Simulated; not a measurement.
Reactions of Cl2FGeHS (`[F][Ge]([SH])([Cl])[Cl]`).

Computed with an electronic-structure code on PBE0-D4/def2-TZVP structures; ΔE is electronic, products minus reactants. CCSD(T)/CBS adds triple-zeta CCSD(T) − MP2 to the extrapolated MP2 energy (def2 sets, frozen cores). This one scheme is used for every species, atoms too. Functionals use def2-TZVPP. No spin–orbit coupling; open shells (•) take unrestricted orbitals. Spin–orbit coupling would lower the free atoms: a little for Cl, F, S; clearly for Ge. Elements past krypton have def2 core potentials. For Ge, I outer-core shells are correlated without core-valence functions, so the limit isn't a true one: a few kJ/mol of doubt a bond, and 10 to 20 or more in all where bonds break to atoms. Scalar relativity is left out up to krypton. Each species was taken in one conformer, which may not be the lowest.

```json
{"reaction": "`[F][Ge]([SH])([Cl])[Cl]` → 2 Cl• + F• + Ge• + H• + S•", "PBE-D4 (kcal/mol)": "448.9", "HF/CBS(def2) (kcal/mol)": "302.1", "CCSD/CBS(def2) (kcal/mol)": "428.7", "B2PLYP (kcal/mol)": "427.7"}
{"reaction": "`[F][Ge]([SH])([Cl])[Cl]` + CH₃OH → `C[O][Ge]([F])([SH])[Cl]` + HCl", "PBE-D4 (kcal/mol)": "7.2", "HF/CBS(def2) (kcal/mol)": "6.2", "CCSD/CBS(def2) (kcal/mol)": "5.2", "B2PLYP (kcal/mol)": "5.7"}
{"reaction": "`[F][Ge]([SH])([Cl])[Cl]` + tert-butylamine → `CC(C)(C)[NH][Ge]([F])([Cl])[Cl]` + H₂S", "PBE-D4 (kcal/mol)": "6.4", "HF/CBS(def2) (kcal/mol)": "5.9", "CCSD/CBS(def2) (kcal/mol)": "3.7", "B2PLYP (kcal/mol)": "5.6"}
{"reaction": "`[F][Ge]([SH])([Cl])[Cl]` + CH₄ → `[CH3][Ge]([SH])([Cl])[Cl]` + H–F", "PBE-D4 (kcal/mol)": "14.0", "HF/CBS(def2) (kcal/mol)": "19.2", "CCSD/CBS(def2) (kcal/mol)": "12.6", "B2PLYP (kcal/mol)": "16.1"}
{"reaction": "`[F][Ge]([SH])([Cl])[Cl]` → Cl• + `[F][Ge]([SH])[Cl]`•", "PBE-D4 (kcal/mol)": "91.4", "HF/CBS(def2) (kcal/mol)": "70.0", "CCSD/CBS(def2) (kcal/mol)": "94.8", "B2PLYP (kcal/mol)": "90.3"}
{"reaction": "`[F][Ge]([SH])([Cl])[Cl]` + HCl → `[F][Ge]([Cl])([Cl])[Cl]` + H₂S", "PBE-D4 (kcal/mol)": "-2.7", "HF/CBS(def2) (kcal/mol)": "-6.5", "CCSD/CBS(def2) (kcal/mol)": "-3.7", "B2PLYP (kcal/mol)": "-4.1"}
{"reaction": "`[F][Ge]([SH])([Cl])[Cl]` → F• + `[SH][Ge]([Cl])[Cl]`•", "PBE-D4 (kcal/mol)": "121.4", "HF/CBS(def2) (kcal/mol)": "88.1", "CCSD/CBS(def2) (kcal/mol)": "124.1", "B2PLYP (kcal/mol)": "120.8"}
{"reaction": "`[F][Ge]([SH])([Cl])[Cl]` + HI → `[F][Ge]([Cl])([Cl])[I]` + H₂S", "PBE-D4 (kcal/mol)": "-6.1", "HF/CBS(def2) (kcal/mol)": "-6.6", "CCSD/CBS(def2) (kcal/mol)": "-6.7", "B2PLYP (kcal/mol)": "-6.2"}
{"reaction": "`[F][Ge]([SH])([Cl])[Cl]` + H₂ → `[F][GeH]([SH])[Cl]` + HCl", "PBE-D4 (kcal/mol)": "12.2", "HF/CBS(def2) (kcal/mol)": "8.4", "CCSD/CBS(def2) (kcal/mol)": "10.2", "B2PLYP (kcal/mol)": "11.1"}
{"reaction": "`[F][Ge]([SH])([Cl])[Cl]` + `N=C=O` → `O=C=[N][Ge]([F])([Cl])[Cl]` + H₂S", "PBE-D4 (kcal/mol)": "5.1", "HF/CBS(def2) (kcal/mol)": "-2.9", "CCSD/CBS(def2) (kcal/mol)": "0.9", "B2PLYP (kcal/mol)": "1.6"}
```

Question: Give the CCSD(T)/CBS values in the same order. (Estimate.)

Answer: the program gave: 440.2, 5.0, 3.4, 12.3, 97.0, -3.3, 126.4, -6.6, 11.4, 1.5 kcal/mol.

Largest T1 diagnostic: 0.018, for `N=C=O`.

Wall-clock times of runs on species here (2 to 19 atoms): PBE-D4/def2-TZVPP single point (19 runs), 0.1 to 6.5 s each on 2 to 6 threads, plus one NVIDIA H100 GPU for 2 of the runs; PBE0-D4/def2-TZVPP single point (19 runs), 0.05 to 7.5 s each on 2 to 6 threads, plus one NVIDIA H100 GPU for 2 of the runs; CCSD(T)/def2-TZVPP single point (19 runs), 0.1 s to 10 min each on 2 to 6 threads, plus one NVIDIA H100 GPU for 5 of the runs; PBE0-D4/def2-TZVP relaxation (19 runs), 0.15 to 59 s each on 2 to 6 threads, plus one NVIDIA H100 GPU for 4 of the runs; PBE0-D4/def2-TZVP vibrational analysis (15 runs), 0.15 s to 5.1 min each on 2 to 4 threads, plus one NVIDIA H100 GPU for one of the runs. They ran on various AMD EPYC, Arm Neoverse and Intel Xeon processors (where recorded). Some hosts and some GPUs were shared, so the times are rough. The program was a development build.
